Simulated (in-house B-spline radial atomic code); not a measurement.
The outermost shell (largest non-relativistic mean radius) with and without relativity; Dirac values are averaged over j. Computed with an all-electron radial atomic-structure program (B-spline basis): non-relativistic Hartree-Fock and Dirac-Hartree-Fock, averages of the configuration (point nuclei without relativity, finite nuclei with it).

For ions that NIST doesn't list, the configuration is carried over from the isoelectronic series.

```
 ion           configuration  outermost shell  radius non-relativistic (bohr)  radius Dirac (bohr)  radius change (%)  level non-relativistic (eV)  level Dirac (eV)  spin-orbit splitting (eV)
Ar3+            [Ne] 3s2 3p3               3p                          1.4054               1.4042          -0.085708                      -57.135           -57.144                    0.24799
Cr3+                [Ar] 3d3               3d                          1.0915               1.0957            0.38854                      -48.712           -48.439                   0.099307
Mn3+                [Ar] 3d4               3d                           1.029                1.033             0.3872                      -51.266           -50.968                    0.13303
Se3+       [Ar] 3d10 4s2 4p1               4p                          1.9121               1.9035           -0.45137                      -41.930            -42.03                    0.54887
Nb3+                [Kr] 4d2               4d                          1.6983               1.7147            0.96946                      -36.851           -36.359                     0.1974
Pd3+                [Kr] 4d7               4d                          1.2894               1.2991            0.74854                      -49.753           -49.095                    0.59099
Tb3+                [Xe] 4f8                ?                               ?                    ?                  ?                            ?                 ?                          ?
Er3+               [Xe] 4f11               5p                          1.4906               1.4435            -3.1598                      -60.204           -62.249                     6.1913
Tm3+               [Xe] 4f12               5p                          1.4707               1.4217            -3.3331                      -61.007           -63.227                     6.5913
Pb3+      [Xe] 4f14 5d10 6s1               6s                          2.3941                2.144            -10.446                      -36.003           -40.832                          -
No3+               [Rn] 5f13               6p                          1.6244               1.4921            -8.1428                      -56.581           -63.528                     19.616
Lr3+               [Rn] 5f14                ?                               ?                    ?                  ?                            ?                 ?                          ?
Db3+           [Rn] 5f14 6d2                ?                               ?                    ?                  ?                            ?                 ?                          ?
Og3+  [Rn] 5f14 6d10 7s2 7p3               7p                          2.5089               2.3195            -7.5493                      -34.788           -37.769                     13.337
```

Question: Fill in the row of Tb3+.

Answer: outermost shell: 5p; radius non-relativistic (bohr): 1.5555; radius Dirac (bohr): 1.5141; radius change (%): -2.6571; level non-relativistic (eV): -57.721; level Dirac (eV): -59.286; spin-orbit splitting (eV): 5.1009.

Question: Fill in the row of Lr3+.

Answer: outermost shell: 6p; radius non-relativistic (bohr): 1.6061; radius Dirac (bohr): 1.4704; radius change (%): -8.4476; level non-relativistic (eV): -57.199; level Dirac (eV): -64.607; spin-orbit splitting (eV): 20.844.

Question: Fill in the row of Db3+.

Answer: outermost shell: 6d; radius non-relativistic (bohr): 2.0028; radius Dirac (bohr): 2.0719; radius change (%): 3.4544; level non-relativistic (eV): -33.825; level Dirac (eV): -31.835; spin-orbit splitting (eV): 1.1928.

Timing: 28 timed runs behind this needed 0.04 to 1.9 s of wall time each (median 0.54 s), on one thread (processor not recorded).
